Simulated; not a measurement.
C₁₀H₂₄NO₃Ta⁻, that is Ta(NMe)(OiPr)3 with one electron more. Total charge -1; doublet. Geometry r2SCAN-D4/def2-SVP; atoms count from 1.

```xyz
39

Ta   -0.615   -0.389    0.014
N     0.001   -2.104   -0.196
C     0.119   -3.473   -0.522
H     0.385   -4.106    0.358
H    -0.813   -3.916   -0.942
H     0.915   -3.669   -1.280
O    -2.323    0.611   -0.426
C    -2.663    1.928   -0.714
C    -2.586    2.176   -2.224
C    -1.783    2.924    0.051
H    -3.720    2.104   -0.394
H    -1.552    1.995   -2.559
H    -2.888    3.205   -2.490
H    -3.244    1.467   -2.752
H    -1.825    2.711    1.131
H    -0.736    2.816   -0.281
H    -2.099    3.970   -0.117
O     0.282    0.613   -1.471
C     1.533    0.607   -2.078
C     1.804   -0.729   -2.773
C     2.643    0.942   -1.076
H     1.538    1.406   -2.859
H     1.784   -1.534   -2.020
H     2.779   -0.728   -3.293
H     1.009   -0.937   -3.508
H     2.422    1.897   -0.571
H     2.689    0.156   -0.303
H     3.628    1.021   -1.570
O    -0.807   -0.168    1.973
C    -0.177   -0.622    3.130
C     1.282   -0.163    3.176
C    -0.281   -2.143    3.252
H    -0.700   -0.169    4.005
H     1.835   -0.618    2.336
H     1.768   -0.448    4.126
H     1.339    0.931    3.062
H    -1.340   -2.449    3.250
H     0.203   -2.606    2.377
H     0.194   -2.510    4.179
```

In the def2 sets Ta takes a core potential; there is no spin–orbit coupling. Single mean-field runs in def2-TZVP are fitted with def2-universal-jkfit. The highest occupied level of the relaxed charge -1 doublet lies above zero (up to 0.26 eV). By energy differences, losing it releases 0.37 eV (each at its own geometry, to the charge 0 singlet, at PBE0-D4/def2-TZVP). No other spin state of charge -1 was run.

(1) Estimate the Mulliken populations of the heavy atoms from the PBE0/def2-TZVP orbitals of the program.

(2) Where does the spin sit?

(3) And the Mayer bond orders between bonded heavy atoms (over 0.3)?

Answers

(1) 
```
atom  charge (e)  spin (α − β)  d electrons
 Ta1        0.78          1.14         2.84
  N2       -0.50         -0.10            –
  C3       -0.20         -0.01            –
  O7       -0.53         -0.01            –
  C8        0.20          0.02            –
  C9       -0.37          0.00            –
 C10       -0.38          0.00            –
 O18       -0.54         -0.01            –
 C19        0.20         -0.01            –
 C20       -0.36         -0.01            –
 C21       -0.37          0.01            –
 O29       -0.51         -0.01            –
 C30        0.20         -0.01            –
 C31       -0.37          0.00            –
 C32       -0.36         -0.01            –
```
Mulliken values and Mayer orders depend strongly on the basis.

(2) Summed by element: Ta 1.14, N -0.10, C -0.02, H 0.01, O -0.03, of 1 unpaired in all. Largest on single atoms: Ta1 1.14, N2 -0.10, C8 0.02.

(3) Ta1–N2 1.96 (1.83 Å); Ta1–O7 0.82 (2.03 Å); Ta1–O18 0.82 (2.00 Å); Ta1–O29 0.90 (1.98 Å); N2–C3 1.00 (1.41 Å); O7–C8 1.10 (1.39 Å); C8–C9 0.96 (1.53 Å); C8–C10 0.97 (1.53 Å); O18–C19 1.06 (1.39 Å); C19–C20 0.97 (1.53 Å); C19–C21 0.97 (1.53 Å); O29–C30 1.06 (1.39 Å); C30–C31 0.97 (1.53 Å); C30–C32 0.97 (1.53 Å).
